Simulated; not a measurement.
# Which is lower?

The two ends of one reaction step of C$_{2}$H$_{7}$BClF, singlet (PBE0-D4/def2-TZVP).

A:

| atom | x (Å) | y (Å) | z (Å) |
| --- | --- | --- | --- |
| B1 | -0.1048 | 0.3255 | 0.1320 |
| F2 | 0.3566 | -0.0737 | 1.3364 |
| C3 | 0.1352 | -0.6340 | -1.0720 |
| C4 | -0.8253 | 1.7054 | 0.0762 |
| H5 | 1.1918 | -1.8272 | 1.7236 |
| Cl6 | 1.6755 | -3.0176 | 1.7791 |
| H7 | 0.1294 | -1.6886 | -0.7875 |
| H8 | -0.5650 | -0.4716 | -1.8930 |
| H9 | 1.1382 | -0.4274 | -1.4696 |
| H10 | -1.9057 | 1.5230 | 0.1533 |
| H11 | -0.5517 | 2.3688 | 0.8984 |
| H12 | -0.6740 | 2.2172 | -0.8768 |

B:

```
12
angstrom
B 0.1416 -0.2519 -0.3212
F 0.1346 -0.3178 3.4832
C 0.1249 -0.5225 -1.8506
C -0.3984 1.0288 0.3681
H 0.4083 -0.7430 2.7005
Cl 0.8478 -1.5289 0.7153
H 0.8945 -1.2138 -2.1952
H -0.8453 -0.9857 -2.0812
H 0.1653 0.4012 -2.4328
H 0.4595 1.7032 0.5058
H -1.1179 1.5643 -0.2550
H -0.8150 0.8659 1.3633
```

Program: an electronic-structure code. Basis: def2-TZVPP. Cores are frozen in the correlated methods. B3LYP uses VWN-RPA correlation.

Question: Which structure is lower at CCSD(T), and by how much? (An estimate is asked for; the value comes from the calculation.)

Answer: By the calculation: A, by 47.0 kJ/mol (electronic energy, against the other). By their contacts, A is a complex of C₂H₆BF ([CH3][B]([CH3])[F]) + HCl and B is a complex of C₂H₆BCl ([CH3][B]([CH3])[Cl]) + HF.

All methods give the same order:

| method | E(B) − E(A) (kJ/mol) |
| --- | --- |
| SPW92 | 38.3 |
| PBE-D4 | 37.6 |
| BLYP-D4 | 46.4 |
| r2SCAN-D4 | 44.7 |
| B97M-V | 50.6 |
| PBE0-D4 | 39.4 |
| B3LYP-D4 | 48.1 |
| r2SCAN0-D4 | 44.4 |
| BHLYP-D4 | 51.9 |
| CAM-B3LYP-D4 | 53.9 |
| wB97X-V | 47.3 |
| wB97M-V | 46.5 |
| B2PLYP | 49.5 |
| PBE-QIDH | 41.2 |
| RPA on PBE | 50.7 |
| HF | 64.5 |
| MP2 | 39.4 |
| CCSD | 50.4 |
| CCSD(T) | 47.0 |

T1 diagnostic: at most 0.011.

Labels in which every atom is bracketed show which atoms are joined, not bond orders.

For scale, one of the runs: CCSD(T)/def2-TZVPP, 264 basis functions, launched by `dft run in.yaml --threads 8 --pin off --events-out ev --progress --plain --max-ram 19148MiB`. Time: 22 s of wall clock on 8 CPU threads of an Intel Xeon 6975P-C; the host was shared. Peak host memory: 7.3 GiB.
